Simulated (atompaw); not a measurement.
**Building the PAW (atompaw) potential for Cr (Z = 24) (PBE, non-relativistic).**

Input for atompaw 4.2.0.5:

```
Cr 24
GGA-PBE loggrid 1500 logderivrange -2 5 176
4 4 3 0 0 0
4 0 0
4 1 1
3 2 5
0 0 0
c
c
c
v
c
c
v
v
2
3.00 2.15 2.45 2.90
y
-0.05
n
y
0.3
n
y
2
n
custom polynom vanderbiltortho sinc
bessel
3.00
3.00
3.00
3.00
2.45
2.45
PWSCFOUT
UPFDX 0.0125d0 UPFXMIN -7.d0 UPFZMESH 24.d0
END
```

Command:

```bash
atompaw < Cr.input > Cr.log
```

Output (summary file):

```
Completed calculations for Cr (AE)

 Exchange-correlation type: GGA, Perdew-Burke-Ernzerhof

 Radial integration grid is logarithmic
 r0 =   3.4351539E-04 h =   8.2443693E-03   n =      1500 rmax =   8.0000000E+01

 Non-relativistic calculation

 AEatom converged in  36 iterations
   nz     =  24.00
   delta  =       3.862985133065E-17

 All Electron Orbital energies:
  n  l      occupancy      energy
  1  0      2.0000000E+00 -4.2889527E+02
  2  0      2.0000000E+00 -4.8439686E+01
  3  0      2.0000000E+00 -5.4313129E+00
  4  0      0.0000000E+00 -3.5541953E-01
  2  1      6.0000000E+00 -4.1176077E+01
  3  1      6.0000000E+00 -3.4178073E+00
  4  1      1.0000000E+00 -1.2591147E-01
  3  2      5.0000000E+00 -3.1900835E-01

 Total energy
   Total                    :    -2087.83891392275700

 ---
 Completed calculations for Cr (SC)

 Exchange-correlation type: GGA, Perdew-Burke-Ernzerhof

 Radial integration grid is logarithmic
 r0 =   3.4351539E-04 h =   8.2443693E-03   n =      1500 rmax =   8.0000000E+01

 Non-relativistic calculation

 SCatom converged in   1 iterations
   nz     =  24.00
   delta  =       3.889721263218E-17

 Valence Electron Orbital energies:
  n  l      occupancy      energy
   4  0      0.0000000E+00 -3.5541953E-01
   4  1      1.0000000E+00 -1.2591147E-01
   3  2      5.0000000E+00 -3.1900835E-01

 Total energy
   Total                    :    -2087.83891392167516
   Valence                  :     -108.33143008961321

 PAW parameters:
       lmax =            2
         rc =    3.0061424621967801
        irc =         1102
   rc_shape =    2.1615774784928039
    rc_vloc =    2.4664202725826319
    rc_core =    2.9086131139067763
   Vloc: truncated form - Vps(r)=A.sin(qr)/r for r<rc
   Projector type: polynomial pseudization + Vanderbilt ortho.
   Sinc^2 compensation charge shape zeroed at   2.1616E+00

 Number of basis functions     6
 No.   n  nodes  l      Energy         Cp coeff         Occ
  1    4    3    0   -0.3554195E+00  0.3329811E+04  0.0000000E+00
  2  999    4    0   -0.5000000E-01  0.5129926E+03  0.0000000E+00
  3    4    2    1   -0.1259115E+00  0.9385841E+04  0.1000000E+01
  4  999    3    1    0.3000000E+00  0.8720917E+03  0.0000000E+00
  5    3    0    2   -0.3190083E+00  0.5915031E+03  0.5000000E+01
  6  999    1    2    0.2000000E+01 -0.5692281E+03  0.0000000E+00

 Eigenvalues of overlap operator (in the basis of projectors):
    1        2.10112773E-01
    2        7.86719263E-01
    3        1.82046925E+00
    4        4.62474473E+02
    5        1.86924174E+03
    6        2.94613729E+04

 Orbital leakage outside PAW augmentation regions
   orb  is_core?  %out_of_sphere
   1 0    T           0.00
   2 0    T          -0.00
   3 0    T           0.01
   4 0    F          55.75
   2 1    T           0.00
   3 1    T           0.06
   4 1    F          82.91
   3 2    F           6.86

 Summary of PAW energies
   Total valence energy     :   -108.33143000300765
   Smooth energy            :      7.95238395546232
   One center               :   -116.28381395846998
   Smooth kinetic           :      5.57155372009696
   Vloc energy              :      0.77908401671372
   Smooth exch-corr         :     -1.32994408148739
   One-center xc            :    -95.16031672548259
```

The run took about 0.47 s on one core of a shared server CPU.
